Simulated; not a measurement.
Consider the formal exchange of groups at a Te–Al bond: `N[SiH2][AlH][TeH]` + `C#CC` → `C#CC[TeH]` + `N[SiH2][AlH2]`.

Gas-phase electronic energies from the program, PBE0-D4/def2-TZVP geometries. CCSD(T)/CBS adds triple-zeta CCSD(T) − MP2 to the extrapolated MP2 energy (def2 sets, frozen cores). This one scheme is used for every species. def2 core potentials past Kr. For Te outer-core shells are correlated without core-valence functions, which leaves a few kJ/mol of doubt a bond. Each species was taken in one conformer, which may not be the lowest.

```json
{"level": "SCS-MP2/def2-TZVPP", "ΔE (kJ/mol)": "163.7"}
{"level": "CCSD/def2-TZVPP", "ΔE (kJ/mol)": "167.8"}
```

What does CCSD(T)/CBS give? (Estimate.)

The program gave: +169.6 kJ/mol. The listed levels differ from it by -5.9, -1.8 kJ/mol.

Largest T1 diagnostic among the species: 0.012.

The D4 term adds −3.2 kJ/mol with B3LYP and −1.3 kJ/mol with PBE0; it sums over pairs of atoms, weighted by their polarisabilities, and B3LYP, whose exchange is more repulsive, gets the larger term. From PBE to PBE0 (25 % exact exchange), in def2-TZVPP and without D4, ΔE moves by +3.8 kJ/mol. In def2-TZVPP, CCSD(T) changes the Hartree–Fock value by −8.6 kJ/mol (the triples alone add −0.6 kJ/mol) and MP2 changes it by −7.1 kJ/mol.

B3LYP here is the variant with VWN-RPA as its local correlation; programs differ in this.

CCSD(T)/CBS has its own doubt, a few kJ/mol and more with outer-core shells, so smaller differences from it don't rank the levels.

Wall times of runs on species here (7 to 10 atoms): PBE0-D4/def2-TZVPP single point (4 runs), 0.75 to 2.7 s each; PBE0-D4/def2-TZVP relaxation (4 runs), 4.9 s to 1.8 min each; PBE0-D4/def2-TZVP vibrational analysis (3 runs), 21 s to 1.9 min each; CCSD(T)/def2-TZVPP single point (4 runs), 7 s to 2.1 min each. They ran on 2 to 4 threads of various AMD EPYC and Arm Neoverse processors. The hosts were shared, so the times are rough. The program was a development build.
